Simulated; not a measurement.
Two members of one family (AlN nanocrystals, H-capped) that differ in charge, which shifts all levels, computed with an electronic-structure code in the gas phase. The structures are stationary points that may keep the symmetry of their start.

First: Al6N7H20⁺, cut from zinc blende (singlet, charge 1, PBE-D4/def2-SVP geometry).

```
atom   x (Å)   y (Å)   z (Å)
  N1  -0.685   1.418   2.324
  N2  -0.862  -0.858  -3.096
  N3  -1.012  -1.326   1.129
  N4  -1.049   1.170  -0.718
  N5   1.668   2.029   0.473
  N6   1.312  -0.740  -0.845
  N7   1.677  -0.495   2.196
 Al8  -2.156   0.170  -2.022
 Al9  -1.754   0.469   0.915
Al10   1.254   1.398   2.265
Al11   0.480  -1.962  -2.166
Al12   0.880  -1.663   0.771
Al13   0.822   1.087  -1.061
 H14  -1.013   1.090   3.249
 H15  -1.018   2.398   2.321
 H16  -0.413  -0.255  -3.808
 H17  -1.425  -1.516  -3.663
 H18  -1.275  -1.714   2.050
 H19  -1.531  -1.923   0.456
 H20  -1.350   2.152  -0.840
 H21   1.443   3.037   0.397
 H22   2.693   2.023   0.329
 H23   2.325  -0.821  -1.039
 H24   1.483  -0.932   3.114
 H25   2.703  -0.614   2.120
 H26  -2.818  -0.904  -0.996
 H27  -3.020   1.157  -2.924
 H28  -3.272   0.701   1.309
 H29   1.970   2.205   3.429
 H30  -0.364  -2.888  -1.130
 H31   1.562  -2.550  -3.173
 H32   1.445  -3.116   1.053
 H33   1.302   1.773  -2.419
```

| level | HOMO (eV) | LUMO (eV) | gap (eV) |
| --- | --- | --- | --- |
| PBE-D4/def2-SVP | -9.51 | -4.41 | 5.10 |
| r2SCAN-D4/def2-TZVP | -9.86 | -4.21 | 5.64 |
| PBE0-D4/def2-SVP | -10.77 | -3.55 | 7.22 |
| PBE0-D4/def2-TZVP | -10.79 | -3.88 | 6.91 |
| HSE06-D4/def2-TZVP | -10.39 | -4.25 | 6.14 |

Second: Al7N7H20, cut from wurtzite (singlet, charge 0, PBE-D4/def2-SVP geometry).

```xyz
34

Al   -0.529    3.239    0.759
N     1.364    2.875    0.289
N    -1.303    1.436    0.556
Al   -1.197    0.875   -1.278
Al    1.848    1.025   -0.178
N     0.660    0.527   -1.597
N    -2.051   -0.904   -1.334
Al    0.996   -1.325   -2.193
Al   -0.547    0.248    1.863
N     1.258   -0.050    1.295
N    -1.449   -1.486    1.580
Al   -1.315   -2.304   -0.188
Al    1.655   -1.960    0.989
N     0.541   -2.331   -0.578
H    -1.118    4.204   -0.384
H    -0.552    3.658    2.312
H     1.638    3.493   -0.491
H     1.965    3.185    1.069
H    -2.301    1.589    0.793
H    -1.920    1.823   -2.341
H     3.410    0.989   -0.507
H     0.923    1.082   -2.432
H    -3.075   -0.817   -1.245
H    -1.892   -1.233   -2.306
H    -0.152   -1.659   -3.308
H     2.531   -1.518   -2.616
H    -0.735    0.675    3.391
H     1.863    0.176    2.106
H    -2.419   -1.452    1.928
H    -0.955   -2.138    2.222
H    -2.133   -3.672   -0.293
H     3.214   -2.177    0.690
H     0.997   -2.767    2.248
H     0.778   -3.311   -0.822
```

Problem. Estimate the same table for the second.

Solution. 
```
              level  HOMO (eV)  LUMO (eV)  gap (eV)
    PBE-D4/def2-SVP      -6.18      -0.89      5.29
r2SCAN-D4/def2-TZVP      -6.56      -0.80      5.76
   PBE0-D4/def2-SVP      -7.43      -0.05      7.38
  PBE0-D4/def2-TZVP      -7.49      -0.54      6.94
 HSE06-D4/def2-TZVP      -7.09      -0.90      6.18
```

Timing: 18 timed runs behind this (inputs of 33 to 34 atoms) needed 2.1 to 19 s of wall time each (median 7.8 s), on one NVIDIA H100 GPU, with 2 threads of AMD EPYC 7R13. For example: PBE-D4/def2-SVP single point (2 runs), 2.1 to 4.5 s each; PBE0-D4/def2-SVP single point (2 runs), 2.4 to 6 s each; r2SCAN-D4/def2-TZVP single point (2 runs), 6 to 12 s each; PBE0-D4/def2-TZVP single point (8 runs), 5.5 to 19 s each; PBE-D4/def2-SVP relaxation (2 runs), 14 to 17 s each. Launch command of the longest: `dft run in.yaml --threads 2 --pin off --events-out ev --progress --plain --max-ram 32768MiB --backend cuda --devices 0, --max-vram 18GiB`. This isn't a like-for-like benchmark. The hosts and some GPUs were shared with other jobs. The program was a development build.
